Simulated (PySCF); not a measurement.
CaF (SMILES [F][Ca+]), charge +1, singlet, at a GFN2-xTB geometry (such geometries of metal compounds can be far from the true shape).

The PySCF input:
```python
from pyscf import gto, scf, dft

mol = gto.Mole()
mol.atom = '''
    Ca   -0.000000   -0.000000   -0.613052
    F     0.000000    0.000000    1.362338
'''
mol.basis = 'def2-svp'
mol.charge = 1
mol.spin = 0
mol.verbose = 4
mol.build()

mf = dft.RKS(mol)
mf.xc = 'camb3lyp'
mf.kernel()
```

Q: What Mulliken (on the basis functions themselves) charges in atom order does PySCF with CAMB3LYP/def2-SVP give?

A: Ca1 1.44, F2 -0.44

Q: What HOMO-LUMO gap does CAMB3LYP/def2-SVP give?

A: 9.02 eV

Q: What number of basis functions does CAMB3LYP/def2-SVP give?

A: 38

Q: What is the computed total energy (CAMB3LYP/def2-SVP)?

A: -777.103569 Ha

Q: Estimate the HOMO energy that CAMB3LYP/def2-SVP returns for this input.

A: -15.87 eV
